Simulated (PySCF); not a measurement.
A side-by-side comparison of computed properties.

First species: C6H8S.
SMILES: `C=CC#CCSC`

Second species: 3-methylbenzaldehyde, C8H8O.
Atom-mapped SMILES: `[CH3:1][c:2]1[cH:3][cH:4][cH:5][c:6]([CH:7]=[O:8])[cH:9]1` (hydrogens: H10, H11, H12 on C1; H13 on C3; H14 on C4; H15 on C5; H16 on C7; H17 on C9)

Levels: PBE0/def2-SVPD for dipole moment, HOMO energy, LUMO energy, HOMO–LUMO gap, static isotropic polarisability and electronic spatial extent ⟨r²⟩ about the centre of nuclear charge; TDDFT PBE0/def2-SVPD for lowest singlet excitation; TDA PBE0/def2-SVPD for lowest triplet excitation (Tamm–Dancoff); GFN2-xTB for rotational constant A and rotational constant C. Geometries: GFN2-xTB. All species are isolated and taken at one optimised geometry, non-relativistic unless stated; the electronic structure was computed with PySCF and density fitting.

Dipoles, sizes and rotational constants follow the conformer. The torsions of the flexible species, by atom-mapped SMILES:
- `[CH2:1]=[CH:2][C:3]#[C:4][CH2:5][S:6][CH3:7]`: C4–C5–S6–C7 -63°
- `[CH3:1][c:2]1[cH:3][cH:4][cH:5][c:6]([CH:7]=[O:8])[cH:9]1`: C5–C6–C7–O8 0°

| property | column X | column Y |
| --- | --- | --- |
| dipole moment | 1.56 D | 3.98 D |
| HOMO energy | -6.44 eV | -7.46 eV |
| LUMO energy | -1.04 eV | -1.91 eV |
| HOMO–LUMO gap | 5.40 eV | 5.55 eV |
| lowest singlet excitation | 4.43 eV | 3.71 eV |
| lowest triplet excitation (Tamm–Dancoff) | 3.29 eV | 3.18 eV |
| static isotropic polarisability | 98.9 au | 96.7 au |
| electronic spatial extent ⟨r²⟩ about the centre of nuclear charge | 1346 bohr² | 1293 bohr² |
| rotational constant A | 4.761 GHz | 3.634 GHz |
| rotational constant C | 0.848 GHz | 0.871 GHz |

(1) Which column belongs to which species?

(2) How does each property change from the first species to the second?

Results:

(1) Column X is the first species and column Y the second. The first has 15 atoms and 60 electrons, the second 17 and 64.

(2) dipole moment +2.42 D; HOMO energy -1.02 eV; LUMO energy -0.87 eV; HOMO–LUMO gap +0.15 eV; lowest singlet excitation -0.72 eV; lowest triplet excitation (Tamm–Dancoff) -0.11 eV; static isotropic polarisability -2.2 au; electronic spatial extent ⟨r²⟩ about the centre of nuclear charge -53 bohr²; rotational constant A -1.127 GHz; rotational constant C +0.023 GHz.

On the first: The vertical singlet–triplet gap S1 − T1 is 1.14 eV (TDDFT singlet less Tamm–Dancoff triplet; S1: HOMO→LUMO, weight 0.91; T1: HOMO−1→LUMO, weight 0.64). The principal polarisabilities are 69.7, 86.6 and 140.5 au; their mean is the isotropic value.

On the second: In wavenumbers S1 is 29900 cm⁻¹ (1 eV = 8065.54 cm⁻¹). The polarisability is 14.32 Å³ as a volume (1 au = 0.148185 Å³), or 1.51 au for each of the 64 electrons.

Of two timed runs behind this (TDDFT PBE0/def2-SVPD; inputs of 15 to 17 atoms), the shorter took 48 s of wall time and the longer 3.8 min, on one thread of Intel Xeon at 2.5 GHz (where recorded). Some hosts were shared, so the times are rough.
